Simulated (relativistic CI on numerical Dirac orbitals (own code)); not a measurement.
# One change at a time: Pa XXX

Base calculation: Dirac-Coulomb-Breit CI, orbitals from a KLI potential per configuration, model QED (radiative potential, 1s self-energy scaled to tabulated hydrogen-like ionisation energies), unscaled Slater integrals.

Configurations in the expansion (outside the closed core [Kr] 4d10): 4f¹⁴5s², 4f¹⁴5s5p, 4f¹⁴5s5d, 4f¹⁴5s5f, 4f¹³5s²5p, 4f¹⁴5p5d, 4f¹⁴5s5g, 4f¹³5s²5d, 4f¹⁴5p², 4f¹³5p³, 4f¹³5p²5d, 4f¹⁴5d², 4f¹³5p5d², 4f¹³5d³, 4f¹⁴5f², 4f¹³5p5f², 4f¹³5d5f². Double excitations out of closed p, d and f shells are left out; levels of such configurations are missing from the list, as are those of other unlisted configurations, and high levels can miss mixing partners.

Variants: (1) Breit term removed; (2) only the first 3 configurations. Shifts of the energy above 4f¹⁴5s² ¹S0, in cm⁻¹, for the lowest level and the first level of each name with at least 55 % of one term (blank where a level changes its place among those of its configuration and J or its character, or is not in the variant):

```
        Level     Base    Δ(1)   Δ(2)
  4f¹⁴5s² ¹S0        0       0      0
4f¹⁴5s5p ³P°0   467555   -4504  -8038
4f¹⁴5s5p ³P°1   506321   -4371  -6210
4f¹⁴5s5p ³P°2  1008406   +1195  -7478
  4f¹⁴5p² ³P0  1070241   -8934       
4f¹⁴5s5p ¹P°1  1095318   +1125  -1554
4f¹³5s²5p ³D3  1538285  -12075       
  4f¹⁴5p² ³P1  1573778   -3314       
  4f¹⁴5p² ¹D2  1581680   -2989       
4f¹³5s²5p ³G3  1622682   -8925       
 4f¹⁴5s5d ³D1  1873625   +3326  -8766
 4f¹⁴5s5d ³D2  1890566   +3416  -9550
 4f¹⁴5s5d ³D3  1973461   +5092  -8859
 4f¹⁴5s5d ¹D2  2000945   +4332  +2244
```

At this charge energies of transitions that change n are usually good to better than 1 %, and those within a shell (Δn = 0) to a few per cent.

Ionisation energy from the two ground configurations alone: base 995.089 eV; Breit term removed 996.059 eV. The NIST ASD value (theoretical) is 1020 eV. The gap of more than 2 % comes from missing correlation, or from a tabulated value that is itself an estimate.

LS names give the leading component of a level, which can be under half, so a name can repeat, a term be missing and a line seem to break the LS rules.

Run times: 3 timed runs behind this took 0.37 to 2 s of wall time each, on one thread of AMD EPYC 7R43 (Zen 3) or Intel Xeon 6975P-C (Granite Rapids). The hosts were shared with other jobs, which can slow a run.
